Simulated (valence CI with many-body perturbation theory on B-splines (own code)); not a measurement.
## Level structure of Mc CIX

Computed by valence CI with perturbative core correlation (CI+MBPT): five valence electrons over a frozen Dirac-Fock core [He], radial functions for each j: 9 s, 9 p, 8 d, 6 f, 3 g, 1 h, with the one-electron correlation potential Σ1, the two-electron term Σ2, the three-electron term Σ3, Breit, model QED; selected CI, second order for the rest, scaled by the run's own slope (own B-spline code, finite nucleus).

No measured spectrum was set against this ion. As an estimate, large intervals hold to a few tenths of a per cent, small ones and those within an open d or f shell to about a per cent. Among the levels kept, up to 2300 cm⁻¹ of a level comes from second order outside the variational space, and about a tenth of that is noise between levels of different J, which matters for small intervals. The start configuration was taken from a lighter ion of the sequence.

Levels 1 to 41 of 41, with energies above the lowest level, (2s^2 2p1/2^2 2p3/2) J=3/2. "Leading %" is the weight of the configuration and term that name the level; weights of strongly mixed levels are sums over their largest components and can fall short, so below about 35 % the name and the second component can differ from the true leading terms, or belong to a minority configuration. In the jj column 3d3/2^4 stands for four electrons in 3d with j = 3/2. Lifetimes count E1, E2, E3, M1 and M2 decay at the calculated energies, and are blank where another channel may lead or the interval is too uncertain; long ones can be off by a factor of two.

| No. | Configuration | Term | J | E (eV) | Leading % | Second component | Lifetime | g | Leading jj |
| --- | --- | --- | --- | --- | --- | --- | --- | --- | --- |
| 1 | 2s²2p³ | ²P° | 3/2 | 0 | 50 | 28 % 2s²2p³ ²D° |  | 1.245 | 2s^2 2p1/2^2 2p3/2 (100 %) |
| 2 | 2s²2p³ | ⁴S° | 3/2 | 12978 | 56 | 44 % 2s²2p³ ²D° | 61.5 fs | 1.389 | 2s^2 2p1/2 2p3/2^2 (100 %) |
| 3 | 2s²2p³ | ²D° | 5/2 | 12986 | 100 |  | 291 fs | 1.097 | 2s^2 2p1/2 2p3/2^2 (100 %) |
| 4 | 2s²2p³ | ²P° | 1/2 | 13108 | 100 |  | 114 fs | 0.512 | 2s^2 2p1/2 2p3/2^2 (100 %) |
| 5 | 2s2p⁴ | ⁴P | 5/2 | 13564 | 67 | 33 % 2s2p⁴ ²D | 2.39 fs | 1.368 | 2s 2p1/2^2 2p3/2^2 (100 %) |
| 6 | 2s2p⁴ | ²S | 1/2 | 13776 | 66 | 23 % 2s2p⁴ ⁴P | 739 as | 1.864 | 2s 2p1/2^2 2p3/2^2 (100 %) |
| 7 | 2s2p⁴ | ²P | 3/2 | 13781 | 55 | 34 % 2s2p⁴ ²D | 378 as | 1.120 | 2s 2p1/2^2 2p3/2^2 (100 %) |
| 8 | 2s²2p²3s | ⁴P | 1/2 | 19762 | 45 | 33 % 2s²2p²3s ²S | 396 as | 1.944 | 2s^2 2p1/2^2 3s (100 %) |
| 9 | 2s²2p²3p | ²P° | 1/2 | 19942 | 48 | 37 % 2s²2p²3p ⁴D° | 26.9 fs | 0.603 | 2s^2 2p1/2^2 3p1/2 (100 %) |
| 10 | 2s²2p²3p | ²P° | 3/2 | 23773 | 37 | 19 % 2s²2p²3p ⁴D° | 4.28 fs | 1.294 | 2s^2 2p1/2^2 3p3/2 (100 %) |
| 11 | 2s²2p²3d | ²D | 3/2 | 23922 | 44 | 31 % 2s²2p²3d ⁴F | 582 as | 0.759 | 2s^2 2p1/2^2 3d3/2 (100 %) |
| 12 | 2s²2p²3d | ²D | 5/2 | 24659 | 38 | 17 % 2s²2p²3d ⁴D | 109 as | 1.164 | 2s^2 2p1/2^2 3d5/2 (100 %) |
| 13 | 2s²2p³ | ²P° | 3/2 | 26186 | 50 | 28 % 2s²2p³ ²D° | 19.0 fs | 1.240 | 2s^2 2p3/2^3 (99 %) |
| 14 | 2s2p⁴ | ⁴P | 3/2 | 26643 | 88 | 8 % 2s2p⁴ ²D | 752 as | 1.551 | 2s 2p1/2 2p3/2^3 (100 %) |
| 15 | 2s2p⁴ | ²D | 5/2 | 26674 | 67 | 33 % 2s2p⁴ ⁴P | 763 as | 1.217 | 2s 2p1/2 2p3/2^3 (100 %) |
| 16 | 2s2p⁴ | ²D | 3/2 | 26836 | 59 | 41 % 2s2p⁴ ²P | 321 as | 0.918 | 2s 2p1/2 2p3/2^3 (100 %) |
| 17 | 2s2p⁴ | ²P | 1/2 | 26841 | 66 | 34 % 2s2p⁴ ⁴P | 318 as | 1.288 | 2s 2p1/2 2p3/2^3 (100 %) |
| 18 | 2p⁵ | ²P° | 3/2 | 27498 | 99 |  | 256 as | 1.243 | 2p1/2^2 2p3/2^3 (99 %) |
| 19 | 2s²2p²4s | ⁴P | 1/2 | 30612 | 45 | 33 % 2s²2p²4s ²S | 604 as | 1.971 | 2s^2 2p1/2^2 4s (100 %) |
| 20 | 2s²2p²4p | ²P° | 1/2 | 30678 | 48 | 37 % 2s²2p²4p ⁴D° | 964 as | 0.632 | 2s^2 2p1/2^2 4p1/2 (100 %) |
| 21 | 2s²2p²4p | ²P° | 3/2 | 32250 | 37 | 19 % 2s²2p²4p ⁴D° | 4.17 fs | 1.312 | 2s^2 2p1/2^2 4p3/2 (100 %) |
| 22 | 2s²2p²4d | ²D | 3/2 | 32309 | 44 | 31 % 2s²2p²4d ⁴F | 817 as | 0.777 | 2s^2 2p1/2^2 4d3/2 (100 %) |
| 23 | 2s²2p²4d | ²D | 5/2 | 32625 | 38 | 17 % 2s²2p²4d ⁴D | 248 as | 1.180 | 2s^2 2p1/2^2 4d5/2 (100 %) |
| 24 | 2s²2p²4f | ²F° | 5/2 | 32645 | 43 | 29 % 2s²2p²4f ⁴G° | 468 as | 0.836 | 2s^2 2p1/2^2 4f5/2 (100 %) |
| 25 | 2s²2p²4f | ²F° | 7/2 | 32786 | 39 | 17 % 2s²2p²4f ²G° | 492 as | 1.123 | 2s^2 2p1/2^2 4f7/2 (100 %) |
| 26 | 2s²2p²3s | ⁴P | 3/2 | 32801 | 88 | 9 % 2s²2p²3s ²P | 690 as | 1.607 | 2s^2 2p1/2 2p3/2 3s (100 %) |
| 27 | 2s²2p²3s | ²D | 5/2 | 32807 | 66 | 34 % 2s²2p²3s ⁴P | 637 as | 1.237 | 2s^2 2p1/2 2p3/2 3s (100 %) |
| 28 | 2s²2p²3s | ²P | 1/2 | 32819 | 67 | 33 % 2s²2p²3s ⁴P | 300 as | 1.251 | 2s^2 2p1/2 2p3/2 3s (100 %) |
| 29 | 2s²2p²3s | ²D | 3/2 | 32826 | 64 | 36 % 2s²2p²3s ²P | 315 as | 0.875 | 2s^2 2p1/2 2p3/2 3s (100 %) |
| 30 | 2s²2p²3p | ⁴P° | 1/2 | 32967 | 50 | 28 % 2s²2p²3p ⁴D° | 27.3 fs | 1.696 | 2s^2 2p1/2 2p3/2 3p1/2 (100 %) |
| 31 | 2s²2p²3p | ⁴D° | 3/2 | 32968 | 51 | 24 % 2s²2p²3p ²D° | 28.2 fs | 1.061 | 2s^2 2p1/2 2p3/2 3p1/2 (100 %) |
| 32 | 2s²2p²3p | ²F° | 5/2 | 32970 | 51 | 30 % 2s²2p²3p ²D° | 29.6 fs | 0.970 | 2s^2 2p1/2 2p3/2 3p1/2 (100 %) |
| 33 | 2s²2p²3p | ²P° | 3/2 | 33103 | 43 | 21 % 2s²2p²3p ²D° | 10.4 fs | 1.242 | 2s^2 2p1/2 2p3/2 3p1/2 (98 %) |
| 34 | 2s2p³3s | ⁴P° | 5/2 | 33319 | 50 | 23 % 2s2p³3s ⁶S° | 781 as | 1.509 | 2s 2p1/2^2 2p3/2 3s (100 %) |
| 35 | 2s2p³3s | ²P° | 3/2 | 33386 | 35 | 21 % 2s2p³3s ⁴S° | 327 as | 1.341 | 2s 2p1/2^2 2p3/2 3s (99 %) |
| 36 | 2s2p³3p | ²D | 5/2 | 33507 | 28 | 19 % 2s2p³3p ⁴D | 222 as | 1.242 | 2s 2p1/2^2 2p3/2 3p1/2 (100 %) |
| 37 | 2s2p³3s | ²P° | 1/2 | 33512 | 44 | 28 % 2s2p³3s ⁴D° | 211 as | 0.799 | 2s 2p1/2^2 2p3/2 3s (100 %) |
| 38 | 2s2p³3p | ⁴P | 3/2 | 33518 | 30 | 18 % 2s2p³3p ⁶P | 548 as | 1.563 | 2s 2p1/2^2 2p3/2 3p1/2 (100 %) |
| 39 | 2s2p³3s | ²P° | 3/2 | 33543 | 41 | 20 % 2s2p³3s ⁴S° | 350 as | 1.322 | 2s 2p1/2^2 2p3/2 3s (99 %) |
| 40 | 2s2p³3p | ²P | 1/2 | 33686 | 37 | 19 % 2s2p³3p ⁴P | 160 as | 1.244 | 2s 2p1/2^2 2p3/2 3p1/2 (100 %) |
| 41 | 2s2p³3p | ²D | 3/2 | 33687 | 37 | 20 % 2s2p³3p ⁴F | 225 as | 0.922 | 2s 2p1/2^2 2p3/2 3p1/2 (100 %) |

The ionisation energy to 2s²2p² ³P0 of the next ion comes out as 42993 eV. All 41 levels together are meant to be complete up to 34287 eV.

The run behind this took 18 s on one thread of Arm Neoverse V1. The host was shared, so the time is rough.
